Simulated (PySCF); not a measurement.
# 31P chemical shifts

Level of theory: shieldings: GIAO PBE0/pcSseg-1, GFN2-xTB structure, in PySCF 2.14 (a single conformation, averaged over atoms made equivalent by symmetry, fast rotation or ring inversion, no relativistic terms, no solvent).

Shieldings were converted by a linear fit to measured shifts: 31P: δ = 270.09 − 0.828σ (rms 18.1 ppm, 64 shifts vs H3PO4, solution or neat liquid). A few per cent of atoms miss by over 2 rms, more outside the fitted compound classes.

Task: Give the 31P shifts of `c1pcpc(C2CC2)p1`, `CC[C@@H](C)P1(=S)C=C1`, `C=C[C@@H]1[C@@H](C)C[P@H]1=S`, `C=C[C@@H]1C[P@H](=S)[C@H]1C`, `C=Cc1pcpc(C)p1`, `CC1=CC[P@](C)(=S)C1`.

Result: 
```tsv
compound	environment	δ (ppm)
[cH:1]1[p:2][cH:3][p:4][c:5]([CH:6]2[CH2:7][CH2:8]2)[p:9]1	P2: phosphorus bonded to 2 C, in a 6-membered ring	218.6
[cH:1]1[p:2][cH:3][p:4][c:5]([CH:6]2[CH2:7][CH2:8]2)[p:9]1	P4/9: phosphorus bonded to 2 C, in a 6-membered ring (×2)	216.3
CC[C@@H](C)P1(=S)C=C1	phosphorus bonded to 3 C, S, in a 3-membered ring	-67.7
C=C[C@@H]1[C@@H](C)C[P@H]1=S	phosphorus bonded to 2 C, S, H, in a 4-membered ring	5.1
C=C[C@@H]1C[P@H](=S)[C@H]1C	phosphorus bonded to 2 C, S, H, in a 4-membered ring	9.3
[CH2:1]=[CH:2][c:3]1[p:4][cH:5][p:6][c:7]([CH3:8])[p:9]1	P6: phosphorus bonded to 2 C, in a 6-membered ring	231.4
[CH2:1]=[CH:2][c:3]1[p:4][cH:5][p:6][c:7]([CH3:8])[p:9]1	P9: phosphorus bonded to 2 C, in a 6-membered ring	227.3
[CH2:1]=[CH:2][c:3]1[p:4][cH:5][p:6][c:7]([CH3:8])[p:9]1	P4: phosphorus bonded to 2 C, in a 6-membered ring	209.4
CC1=CC[P@](C)(=S)C1	phosphorus bonded to 3 C, S, in a 5-membered ring	46.2
```

Task: Order these by 31P shift, lowest first.
A. C=CP(C=C)CSC
B. [SiH3]c1cscp1
C. C/C=C/P1(=S)CCC1
D. CCC1=C(C)[P@@]1(C)=S
E. CN1C=CN(C)P1
F. S=[PH](C1CC1)C1CC1

Result: D (-79.0 ppm, phosphorus bonded to 3 C, S, in a 3-membered ring), A (-28.1 ppm, phosphorus bonded to 3 C), F (16.9 ppm, phosphorus bonded to 2 C, S, H), C (37.2 ppm, phosphorus bonded to 3 C, S, in a 4-membered ring), E (57.9 ppm, phosphorus bonded to 2 N, H, in a 5-membered ring), B (219.4 ppm, phosphorus bonded to 2 C, in a 5-membered ring).

Timing: 12 timed runs behind this (PBE0/pcSseg-1 NMR shielding; inputs of 11 to 19 atoms) needed 14 s to 1.7 min of wall time each (median 48 s), on one thread of various Arm Neoverse and Intel Xeon processors (where recorded). Some hosts were shared, so the times are rough.
